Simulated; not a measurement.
The numbers below are computed, except where a source is named.
The berkelium ion Bk95+, configuration 1s1 2s1 (not the ground configuration). Code: a radial shooting solver on a logarithmic mesh with Libxc functionals. Model: scalar-relativistic Kohn-Sham, LDA (Slater exchange, Perdew-Wang correlation), spin-polarised, spherical densities, point nucleus; open shells are filled with parallel spins first (spin-orbit coupling, left out, can overturn this in heavy ions).

Normalised radial functions P(r) = r R(r), r in bohr:

```
   r/bohr * 1s up, o 2s up (the largest magnitude, 7.82, reaches the edge; | marks zero, & curves that meet)
0.0007472                             |   o     *
0.0008982                             |    o     *
  0.00108                             |    o       *
 0.001298                             |     o       *
  0.00156                             |     o         *
  0.00189                             |      o          *
 0.002272                             |       o          *
 0.002731                             |       o            *
 0.003283                             |        o             *
 0.003946                             |        o              *
 0.004743                             |        o                *
 0.005701                             |        o                 *
 0.006853                             |       o                  *
 0.008237                             |      o                   *
 0.009901                             |     o                   *
   0.0119                             |   o                   *
  0.01431                             |o                    *
  0.01733                          o  |                  *
  0.02083                       o     |              *
  0.02504                   o         |           *
   0.0301                o            |       *
  0.03618              o              |    *
  0.04349             o               |  *
  0.05228              o              |*
  0.06284                o            |*
  0.07554                    o        *
   0.0908                       o     *
   0.1091                          o  *
   0.1312                            o*
   0.1577                            o*
```

1s up: eigenvalue -148508 eV, 0 radial nodes, <r> = 0.0125 bohr, 90 % of the charge inside 0.0232 bohr. 2s up: eigenvalue -38159 eV, 1 radial node at r = 0.0149 bohr, <r> = 0.0504 bohr, 90 % of the charge inside 0.0787 bohr.

The calculation behind this needed 0.03 s (wall time) on one thread (processor not recorded).
